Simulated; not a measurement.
Reaction (redistribution): `C[Si](N)(F)BO` + `[F][AlH][PH2]` → `C[Si](N)(F)P` + `O[BH][AlH][F]`

Calculated with an electronic-structure code (gas phase, PBE0-D4/def2-TZVP geometries, no zero-point term in ΔE). CCSD(T)/CBS adds triple-zeta CCSD(T) − MP2 to the extrapolated MP2 energy (def2 sets, frozen cores). DFT in def2-TZVPP. B3LYP here is the variant with VWN-RPA as its local correlation; programs differ in this. Each species was taken in one conformer, which may not be the lowest.

```tsv
level	ΔE (kcal/mol)	difference from CCSD(T)/CBS
PBE-D4	7.7	-0.3
r2SCAN-D4	8.4	0.4
B3LYP-D4	7.7	-0.3
ωB97X-V	7.6	-0.4
B2PLYP	8.2	0.2
PBE	8.0	0.0
r2SCAN	8.5	0.5
PBE0	8.0	0.0
B3LYP	8.2	0.2
HF/def2-TZVPP	8.0	0.0
SCS-MP2/def2-TZVPP	8.0	0.0
CCSD/def2-TZVPP	8.2	0.2
CCSD(T)/def2-TZVPP	8.2	0.2
HF/def2-QZVPP	8.0	0.0
MP2/def2-QZVPP	8.1	0.1
MP2/CBS(def2)	8.0	0.0
CCSD(T)/CBS	8.0	0
```

Largest T1 diagnostic among the species: 0.014.

CCSD(T)/CBS has its own doubt, a few kJ/mol and more with outer-core shells, so smaller differences from it don't rank the levels.

Wall-clock times of runs on species here: PBE0-D4/def2-TZVP vibrational analysis (2 runs), 34 to 65 s each. They ran on 2 threads of Arm Neoverse V1 or Intel Xeon at 2.6 GHz. Shared hosts; development build.
